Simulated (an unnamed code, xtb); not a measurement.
One start relaxed at several levels (xtb for GFN2-xTB, else the unnamed code in def2-TZVP; the unnamed code runs restricted): C6H6S (intended: SMILES S1C=CC=CC=C1), force-field geometry of the drawing.

```xyz
13

S     -1.9593    -0.3584    -0.4485
C     -1.1071     1.2111    -0.5525
C      0.1959     1.2813    -0.8349
C      1.0833     0.1007    -0.9359
C      1.0794    -0.9420    -0.0856
C      0.1870    -1.0763     1.0880
C     -1.1146    -0.7797     1.0712
H     -1.6785     2.1218    -0.4286
H      0.6317     2.2552    -1.0177
H      1.8805     0.1500    -1.6670
H      1.8737    -1.6717    -0.1813
H      0.6177    -1.4531     2.0068
H     -1.6897    -0.8388     1.9861
```
Charge 0, spin multiplicity 1.

Bonds are judged by distance (1.2 times the sum of covalent radii, 1.32 for bridging hydrogen, 1.5 where pieces are held stiffly; atoms across a flat four-ring of two O, N, S or halogen bridges, and doubly bridged s-block atoms, are not joined).

| level | first stationary point | lowering from it (kcal/mol) | final structure | point group | C–C bonds (Å) | C–S bonds (Å) | C–H bonds (Å) | lowest mode (cm⁻¹) | rough cost (core-s, shared machine) |
|---|---|---|---|---|---|---|---|---|---|
| GFN2-xTB | minimum | 0.0 | same bonds | Cs | 1.330 to 1.447 | 1.774 | 1.080 to 1.085 | 120 | - |
| PBE0-D3(BJ) | minimum | 0.0 | same bonds | Cs | 1.336 to 1.444 | 1.761 | 1.085 to 1.088 | 172 | 2000 |
